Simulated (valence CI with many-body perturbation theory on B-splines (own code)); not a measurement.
# Es⁶⁷⁺: calculated level list

Level of theory: configuration interaction combined with many-body perturbation theory (CI+MBPT): four valence electrons over a frozen Dirac-Fock core [Ar] 3d10, radial functions for each j: 11 s, 11 p, 10 d, 8 f, 5 g, 2 h, with the one-electron correlation potential Σ1 (screened to all orders), the two-electron term Σ2, the three-electron term Σ3, Breit, model QED; selected single and double excitations, second order for the rest, scaled by the run's own slope (own B-spline code, finite nucleus).

No measured spectrum was set against this ion. As an estimate, large intervals hold to a few tenths of a per cent, small ones and those within an open d or f shell to about a per cent. Among the levels kept, up to 540 cm⁻¹ of a level comes from second order outside the variational space, and about a tenth of that is noise between levels of different J, which matters for small intervals.

Levels 91 to 135 of 173, with energies above the lowest level, (4s^2 4p1/2^2) J=0. "Leading %" is the weight of the configuration and term that name the level; weights of strongly mixed levels are sums over their largest components and can fall short. In the jj column 3d3/2^4 stands for four electrons in 3d with j = 3/2. Lifetimes count E1, E2, E3, M1 and M2 decay at the calculated energies, and are blank where another channel may lead or the interval is too uncertain; long ones can be off by a factor of two.

| No. | Configuration | Term | J | E (Ry) | Leading % | Second component | g | Lifetime | Leading jj |
| --- | --- | --- | --- | --- | --- | --- | --- | --- | --- |
| 91 | 4s 4p3 | 1P° | 1 | 117.37 | 35 | 25 % 4s 4p3 3D° | 1.176 | 63.5 fs | 4s 4p3/2^3 (99 %) |
| 92 | 4s 4p 4d2 | 3P° | 0 | 117.79 | 48 | 44 % 4s 4p 4d2 5D° |  | 87.1 fs | 4s 4p1/2 4d3/2^2 (93 %) |
| 93 | 4s 4p 4d2 | 3D° | 1 | 118.41 | 27 | 17 % 4s 4p 4d2 5F° | 0.946 | 77.7 fs | 4s 4p1/2 4d3/2^2 (98 %) |
| 94 | 4s 4p 4d2 | 3D° | 1 | 118.52 | 29 | 20 % 4s 4p 4d2 5F° | 0.921 | 65.6 fs | 4s 4p1/2 4d3/2^2 (96 %) |
| 95 | 4s 4p 4d2 | 3D° | 2 | 118.83 | 28 | 17 % 4s 4p 4d2 5F° | 1.141 | 51.6 fs | 4s 4p1/2 4d3/2^2 (93 %) |
| 96 | 4p3 4d | 3F° | 4 | 119.01 | 48 | 22 % 4p3 4d 5D° | 1.236 | 266 fs | 4p1/2^2 4p3/2 4d5/2 (93 %) |
| 97 | 4p3 4d | 3D° | 2 | 119.57 | 32 | 20 % 4p3 4d 3P° | 1.216 | 194 fs | 4p1/2^2 4p3/2 4d5/2 (90 %) |
| 98 | 4s2 4d2 | 3F | 4 | 120.09 | 65 | 25 % 4s2 4d2 1G | 1.169 | 349 fs | 4s^2 4d5/2^2 (89 %) |
| 99 | 4s2 4d2 | 1D | 2 | 120.27 | 46 | 42 % 4s2 4d2 3P | 1.184 | 383 fs | 4s^2 4d5/2^2 (94 %) |
| 100 | 4p3 4d | 3D° | 3 | 120.54 | 41 | 15 % 4p3 4d 1F° | 1.201 | 198 fs | 4p1/2^2 4p3/2 4d5/2 (89 %) |
| 101 | 4p3 4d | 3D° | 1 | 121.01 | 29 | 26 % 4p3 4d 3P° | 1.070 | 213 fs | 4p1/2^2 4p3/2 4d5/2 (90 %) |
| 102 | 4s2 4d2 | 1S | 0 | 121.19 | 63 | 34 % 4s2 4d2 3P |  | 382 fs | 4s^2 4d5/2^2 (97 %) |
| 103 | 4s 4p 4d2 | 5G° | 3 | 122.74 | 27 | 16 % 4s 4p 4d2 5F° | 1.094 | 678 fs | 4s 4p1/2 4d3/2 4d5/2 (83 %) |
| 104 | 4s 4p 4d2 | 5G° | 4 | 122.92 | 24 | 20 % 4s 4p 4d2 3G° | 1.068 | 1.31 ps | 4s 4p1/2 4d3/2 4d5/2 (79 %) |
| 105 | 4s 4p 4d2 | 5D° | 2 | 122.97 | 25 | 23 % 4s 4p 4d2 3D° | 1.193 | 669 fs | 4s 4p1/2 4d3/2 4d5/2 (89 %) |
| 106 | 4s 4p 4d2 | 5P° | 1 | 123.20 | 36 | 34 % 4s 4p 4d2 5D° | 1.788 | 669 fs | 4s 4p1/2 4d3/2 4d5/2 (97 %) |
| 107 | 4s 4p 4d2 | 3H° | 5 | 123.66 | 24 | 17 % 4s 4p 4d2 1H° | 1.101 | 3.29 ps | 4s 4p1/2 4d3/2 4d5/2 (74 %) |
| 108 | 4s 4p 4d2 | 3H° | 4 | 124.01 | 29 | 13 % 4s 4p 4d2 3G° | 0.971 | 675 fs | 4s 4p1/2 4d3/2 4d5/2 (84 %) |
| 109 | 4s 4p 4d2 | 3G° | 3 | 124.26 | 30 | 10 % 4s 4p 4d2 3F° | 1.020 | 531 fs | 4s 4p1/2 4d3/2 4d5/2 (78 %) |
| 110 | 4s 4p2 4f | 5G° | 2 | 124.30 | 22 | 19 % 4s 4p2 4f 5F° | 0.952 | 772 fs | 4s 4p1/2 4p3/2 4f5/2 (63 %) |
| 111 | 4s 4p2 4f | 5G° | 3 | 124.39 | 29 | 14 % 4s 4p2 4f 3D° | 1.023 | 528 fs | 4s 4p1/2 4p3/2 4f5/2 (70 %) |
| 112 | 4s 4p2 4f | 5F° | 1 | 124.48 | 64 | 12 % 4s 4p2 4f 3D° | 0.347 | 849 fs | 4s 4p1/2 4p3/2 4f5/2 (87 %) |
| 113 | 4s 4p2 4f | 5G° | 4 | 124.74 | 22 | 15 % 4s 4p2 4f 3F° | 1.168 | 200 fs | 4s 4p1/2 4p3/2 4f5/2 (55 %) |
| 114 | 4s 4p2 4f | 5F° | 2 | 124.76 | 12 | 9 % 4s 4p 4d2 5G° | 0.959 | 575 fs | 4s 4p1/2 4d3/2 4d5/2 (65 %) |
| 115 | 4s 4p 4d2 | 3D° | 1 | 124.93 | 33 | 11 % 4s 4p2 4f 5F° | 0.852 | 524 fs | 4s 4p1/2 4d3/2 4d5/2 (80 %) |
| 116 | 4s 4p2 4f | 3F° | 3 | 124.98 | 13 | 8 % 4s 4p2 4f 3G° | 1.147 | 140 fs | 4s 4p1/2 4d3/2 4d5/2 (57 %) |
| 117 | 4s 4p2 4f | 3G° | 4 | 125.02 | 32 | 18 % 4s 4p2 4f 5G° | 1.100 | 309 fs | 4s 4p1/2 4p3/2 4f5/2 (77 %) |
| 118 | 4s 4p 4d2 | 3P° | 0 | 125.10 | 49 | 24 % 4s 4p 4d2 5D° |  | 549 fs | 4s 4p1/2 4d3/2 4d5/2 (95 %) |
| 119 | 4s 4p2 4f | 3F° | 2 | 125.34 | 13 | 12 % 4s 4p 4d2 5D° | 1.170 | 120 fs | 4s 4p1/2 4d3/2 4d5/2 (63 %) |
| 120 | 4s 4p 4d2 | 3G° | 3 | 125.78 | 13 | 9 % 4s 4p 4d2 3D° | 1.063 | 85.4 fs | 4s 4p1/2 4d3/2 4d5/2 (68 %) |
| 121 | 4s 4p2 4f | 3F° | 2 | 125.92 | 12 | 12 % 4s 4p 4d2 5S° | 1.328 | 108 fs | 4s 4p1/2 4d3/2 4d5/2 (58 %) |
| 122 | 4s 4p2 4f | 3F° | 3 | 126.01 | 17 | 13 % 4s 4p2 4f 5D° | 1.137 | 151 fs | 4s 4p1/2 4p3/2 4f5/2 (59 %) |
| 123 | 4s 4p2 4f | 5G° | 5 | 126.01 | 33 | 25 % 4s 4p2 4f 3H° | 1.143 | 582 fs | 4s 4p1/2 4p3/2 4f5/2 (59 %) |
| 124 | 4s 4p2 4f | 5D° | 1 | 126.06 | 29 | 27 % 4s 4p2 4f 3P° | 1.105 | 465 fs | 4s 4p1/2 4p3/2 4f5/2 (87 %) |
| 125 | 4s 4p2 4f | 5D° | 4 | 126.13 | 28 | 10 % 4s 4p 4d2 3F° | 1.225 | 180 fs | 4s 4p1/2 4p3/2 4f7/2 (45 %) |
| 126 | 4s 4p2 4f | 3P° | 0 | 126.18 | 61 | 37 % 4s 4p2 4f 5D° |  | 864 fs | 4s 4p1/2 4p3/2 4f5/2 (98 %) |
| 127 | 4s 4p2 4f | 3D° | 2 | 126.34 | 19 | 10 % 4s 4p 4d2 3F° | 1.094 | 112 fs | 4s 4p1/2 4d3/2 4d5/2 (52 %) |
| 128 | 4s 4p2 4f | 3G° | 3 | 126.41 | 53 | 13 % 4s 4p2 4f 5F° | 0.938 | 176 fs | 4s 4p1/2 4p3/2 4f5/2 (72 %) |
| 129 | 4s 4p2 4f | 5F° | 5 | 126.48 | 50 | 21 % 4s 4p2 4f 3G° | 1.294 | 1.30 ps | 4s 4p1/2 4p3/2 4f7/2 (92 %) |
| 130 | 4s 4p 4d2 | 1P° | 1 | 126.73 | 14 | 12 % 4s 4p 4d2 3D° | 1.136 | 73.6 fs | 4s 4p1/2 4d3/2 4d5/2 (79 %) |
| 131 | 4s 4p2 4f | 3D° | 3 | 126.84 | 43 | 17 % 4s 4p2 4f 5D° | 1.169 | 402 fs | 4s 4p1/2 4p3/2 4f7/2 (76 %) |
| 132 | 4s 4p2 4f | 1D° | 2 | 126.91 | 25 | 23 % 4s 4p2 4f 3F° | 0.847 | 117 fs | 4s 4p1/2 4p3/2 4f5/2 (79 %) |
| 133 | 4s 4p2 4f | 3H° | 4 | 126.94 | 22 | 19 % 4s 4p2 4f 3G° | 1.093 | 280 fs | 4s 4p1/2 4p3/2 4f5/2 (41 %) |
| 134 | 4s 4p2 4f | 3F° | 2 | 127.13 | 47 | 7 % 4s 4p2 4f 3P° | 0.884 | 146 fs | 4s 4p1/2 4p3/2 4f5/2 (71 %) |
| 135 | 4s 4p2 4f | 3G° | 4 | 127.14 | 25 | 10 % 4s 4p2 4f 5F° | 1.098 | 205 fs | 4s 4p1/2 4p3/2 4f5/2 (44 %) |

Where two levels of one J and parity lie close, their mixing, g and order are uncertain.

Time and hardware: the calculation behind this took 2.6 min on one thread of Arm Neoverse V2. The host was shared with other jobs.
